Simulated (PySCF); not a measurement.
Mean polarisability (bohr³) of eight silicon and germanium compounds: PBE beside B3LYP, computed with PySCF for isolated molecules in the bases named; differences from unrounded values. The eight are the first of their class met in an unordered collection, after screening for sound electronic states; none was chosen by its value. Each molecule has one DFT geometry for both levels.

```
molecule                                                                                                                  basis  B3LYP    PBE  difference
--------------------------------------------------------------------------------------------------------------------  ---------  -----  -----  ----------
C4H8Si2, SMILES [SiH3]C1=CC=C[SiH2]1                                                                                  def2-TZVP   98.6  101.9         3.3
C4H10OSi, SMILES CC1([SiH2]O)CC1                                                                                      def2-TZVP   75.0   77.5         2.5
CH5FOSi2, SMILES F[Si@@H]1[SiH2]OC1                                                                                   def2-TZVP   65.4   67.9         2.4
CH3ClF2OSi, SMILES OC[Si](F)(F)Cl                                                                                     def2-TZVP   49.5   51.6         2.1
CH₃Cl₂NSi₂, SMILES Cl[Si]1(Cl)N=C[SiH2]1                                                                              def2-TZVP   92.4   95.5         3.2
Si(F)(H)(SiH3)2 (FH7Si3), SMILES F[SiH]([SiH3])[SiH3]                                                                 def2-TZVP   87.3   90.7         3.5
Si(OMe)(SiH3) (CH6OSi2), SMILES CO[Si][SiH3] (connectivity only; charge and spin as stated), neutral, multiplicity 1  def2-TZVP   81.8   84.8         3.0
Si(F)(Br)(NH2)2 (BrFH₄N₂Si), SMILES [Si](N)(N)(Br)F                                                                   def2-TZVP   56.3   58.5         2.2
```

PBE lies below B3LYP in 0 and above it in 8 of the eight; the mean signed difference is 2.8 and the largest 3.5 bohr³.
